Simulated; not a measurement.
# Molecular dynamics of ClH$_{3}$Sn

Input:

```yaml
crystal:
  periodic: [false, false, false]
  atoms:
    - { symbol: Sn, position_ang: [-0.479184, -0.281587, 0.449822] }
    - { symbol: Cl, position_ang: [1.111711, 0.275726, -1.651102] }
    - { symbol: H, position_ang: [-0.089804, -0.882366, -1.22871] }
    - { symbol: H, position_ang: [-1.249692, 1.26903, 0.698215] }
    - { symbol: H, position_ang: [0.707069, -0.380802, 1.731777] }
basis:
  gaussian: { orbitals: def2-SVP }
hamiltonian:
  xc: pbe
  dispersion: d4
md:
  timestep: 0.5
  n_steps: 200
  ensemble: nve
  temperature: 100.0
  initial_velocities: maxwell_boltzmann
  seed: 4983
```

Run as:

```bash
$ dft run input.yaml --threads 1 --pin off --max-ram 2048MiB --backend cpu --events-out ev --progress --plain --runs-dir out
```

It starts at the highest image of a converged band, a first-order saddle point between two minima.

Output, in part (step lines, the closing report, with atoms numbered from 0):

```
md step     0: t =     0.00 fs  T =   100.0 K  F+E_penalty+E_count = -18392.24741182 eV  E_kin = 0.038778 eV  conserved = -18392.20863382 eV  (23 SCF iters)
md step     1: t =     0.50 fs  T =    99.9 K  F+E_penalty+E_count = -18392.24736269 eV  E_kin = 0.038730 eV  conserved = -18392.20863308 eV  (27 SCF iters)
md step     2: t =     1.00 fs  T =    99.1 K  F+E_penalty+E_count = -18392.24706943 eV  E_kin = 0.038439 eV  conserved = -18392.20863074 eV  (27 SCF iters)
md step     3: t =     1.50 fs  T =    97.8 K  F+E_penalty+E_count = -18392.24656892 eV  E_kin = 0.037942 eV  conserved = -18392.20862711 eV  (27 SCF iters)
md step     4: t =     2.00 fs  T =    96.2 K  F+E_penalty+E_count = -18392.24592006 eV  E_kin = 0.037298 eV  conserved = -18392.20862227 eV  (27 SCF iters)
md step     5: t =     2.50 fs  T =    94.3 K  F+E_penalty+E_count = -18392.24519975 eV  E_kin = 0.036583 eV  conserved = -18392.20861670 eV  (27 SCF iters)
md step     6: t =     3.00 fs  T =    92.5 K  F+E_penalty+E_count = -18392.24449650 eV  E_kin = 0.035886 eV  conserved = -18392.20861082 eV  (27 SCF iters)
md step     7: t =     3.50 fs  T =    91.0 K  F+E_penalty+E_count = -18392.24390385 eV  E_kin = 0.035299 eV  conserved = -18392.20860505 eV  (27 SCF iters)
[... lines left out ...]
Total energy: -18392.51631427 eV, -675.9125076541 hartree
Atom 0 at    -0.591162    -0.317766     0.595895 Å, force     0.124135    -0.095930    -0.358828 eV/Å
Atom 1 at     1.438939     0.365158    -2.061375 Å, force    -0.312264    -0.258674    -0.103798 eV/Å
Atom 2 at     0.896599    -0.257831    -3.079493 Å, force     0.133373     0.163993     0.274621 eV/Å
Atom 3 at    -0.927149     1.426247     0.289798 Å, force     0.118954     0.025981     0.123851 eV/Å
Atom 4 at     1.077429    -0.047040     1.217064 Å, force    -0.064198     0.164630     0.064154 eV/Å
Dipole moment:    -0.036044    -0.179415    -0.414266 e Å
```

The steps, from the saved trajectory:

| time (fs) | T (K) | potential energy less start (eV) | conserved less start (meV/atom) |
| --- | --- | --- | --- |
| 0.0 | 100 | 0.000 | 0.00 |
| 3.0 | 93 | 0.003 | 0.00 |
| 6.0 | 95 | 0.002 | 0.01 |
| 9.0 | 140 | -0.016 | 0.01 |
| 12.0 | 247 | -0.057 | 0.02 |
| 15.0 | 424 | -0.126 | -0.03 |
| 18.0 | 450 | -0.136 | -0.01 |
| 21.0 | 597 | -0.193 | -0.05 |
| 24.0 | 662 | -0.218 | -0.04 |
| 27.0 | 667 | -0.220 | 0.04 |
| 30.0 | 928 | -0.322 | -0.17 |
| 33.0 | 905 | -0.312 | 0.01 |
| 36.0 | 971 | -0.338 | -0.08 |
| 39.0 | 889 | -0.306 | 0.03 |
| 42.0 | 1095 | -0.387 | -0.18 |
| 45.0 | 962 | -0.334 | 0.00 |
| 48.0 | 899 | -0.310 | -0.05 |
| 51.0 | 746 | -0.250 | 0.02 |
| 54.0 | 793 | -0.269 | -0.16 |
| 57.0 | 637 | -0.208 | -0.03 |
| 60.0 | 592 | -0.191 | -0.03 |
| 63.0 | 514 | -0.160 | 0.01 |
| 66.0 | 564 | -0.180 | -0.12 |
| 69.0 | 536 | -0.170 | -0.09 |
| 72.0 | 487 | -0.150 | -0.01 |
| 75.0 | 464 | -0.141 | -0.01 |
| 78.0 | 509 | -0.159 | -0.08 |
| 81.0 | 560 | -0.179 | -0.12 |
| 84.0 | 502 | -0.156 | 0.01 |
| 87.0 | 581 | -0.187 | -0.03 |
| 90.0 | 629 | -0.205 | -0.05 |
| 93.0 | 717 | -0.240 | -0.16 |
| 96.0 | 591 | -0.190 | 0.03 |
| 99.0 | 707 | -0.236 | -0.07 |

The run went to its last step. The conserved energy stayed within 0.2 meV per atom of its start (net change -0.18 meV per atom), so the integration is sound. The system heated up, since it started high on the potential surface and ran downhill. A run of 0.1 ps of so small a system gives no equilibrium averages. The orbitals stay closed-shell, which can raise the energy where a bond breaks towards radicals; this wasn't checked here.

The step under study would form Cl2–H3 and break Sn1–Cl2, Sn1–H3. These pairs go: Cl2–H3 1.72 → 1.31 Å, Sn1–Cl2 2.69 → 3.41 Å, Sn1–H3 1.82 → 3.97 Å. In the last frame they stand as after the step (other bonds may differ from the relaxed reactants and products). It ends as ClH + H2Sn. Pairs count as bonded within 1.25 times the sum of covalent radii (0.12 Å more for H–H).

Last frame:

```xyz
5
Properties=species:S:1:pos:R:3
Sn -0.591 -0.318 0.596
Cl 1.439 0.365 -2.061
H 0.897 -0.258 -3.079
H -0.927 1.426 0.290
H 1.077 -0.047 1.217
```

Time of the run: 3.8 min on 1 CPU thread of a shared host.
